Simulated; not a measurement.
Fe(mmp)2 (C10H22FeO4). Total charge 0; quintet. Geometry r2SCAN-D4/def2-SVP; atoms count from 1.

```xyz
37

Fe   -0.011    0.508    0.012
O    -1.833    0.421   -0.322
C    -2.274    0.285   -1.641
C    -2.410    1.671   -2.288
C    -3.611   -0.457   -1.664
C    -1.228   -0.550   -2.413
O     0.052   -0.006   -2.083
C     1.174   -0.693   -2.610
H    -3.068    2.294   -1.663
H    -1.424    2.161   -2.339
H    -2.828    1.619   -3.307
H    -4.368    0.144   -1.137
H    -3.512   -1.418   -1.134
H    -3.967   -0.648   -2.690
H    -1.376   -0.512   -3.510
H    -1.265   -1.607   -2.080
H     2.058   -0.258   -2.125
H     1.227   -0.568   -3.706
H     1.122   -1.771   -2.369
O     1.814    0.483    0.344
C     2.261    0.302    1.655
C     2.338    1.660    2.369
C     3.629   -0.382    1.643
C     1.253   -0.613    2.385
O    -0.050   -0.110    2.080
C    -1.140   -0.870    2.572
H     2.968    2.340    1.776
H     1.332    2.103    2.443
H     2.760    1.577    3.385
H     4.359    0.276    1.147
H     3.571   -1.319    1.067
H     3.994   -0.607    2.659
H     1.401   -0.623    3.482
H     1.335   -1.650    2.001
H    -2.043   -0.450    2.108
H    -1.197   -0.801    3.673
H    -1.042   -1.932    2.279
```

Single mean-field runs in def2-TZVP are fitted with def2-universal-jkfit.

Q: Estimate the Mulliken populations of the heavy atoms from the PBE0/def2-TZVP orbitals of the program.

A: 
| atom | charge (e) | spin (α − β) | d electrons |
| --- | --- | --- | --- |
| Fe1 | 0.67 | 3.80 | 6.37 |
| O2 | -0.61 | 0.07 | – |
| C3 | 0.33 | 0.00 | – |
| C4 | -0.41 | 0.01 | – |
| C5 | -0.37 | 0.00 | – |
| C6 | -0.05 | 0.00 | – |
| O7 | -0.31 | 0.01 | – |
| C8 | -0.23 | 0.00 | – |
| O20 | -0.61 | 0.07 | – |
| C21 | 0.33 | 0.00 | – |
| C22 | -0.41 | 0.01 | – |
| C23 | -0.37 | 0.00 | – |
| C24 | -0.05 | 0.00 | – |
| O25 | -0.31 | 0.01 | – |
| C26 | -0.23 | 0.00 | – |
Mulliken values depend strongly on the basis.

Q: Where does the spin sit?

A: Summed by element: Fe 3.80, O 0.17, C 0.03, H 0.00, of 4 unpaired in all. Largest on single atoms: Fe1 3.80, O2 0.07, O20 0.07.

Q: And the Mayer bond orders between heavy atoms (over 0.3)?

A: Fe1–O2 0.78 (1.85 Å); Fe1–O20 0.78 (1.85 Å); O2–C3 1.00 (1.40 Å); C3–C4 0.97 (1.54 Å); C3–C5 0.95 (1.53 Å); C3–C6 0.96 (1.54 Å); C6–O7 0.90 (1.43 Å); O7–C8 0.94 (1.42 Å); O20–C21 1.00 (1.40 Å); C21–C22 0.97 (1.54 Å); C21–C23 0.95 (1.53 Å); C21–C24 0.96 (1.54 Å); C24–O25 0.90 (1.43 Å); O25–C26 0.94 (1.42 Å).
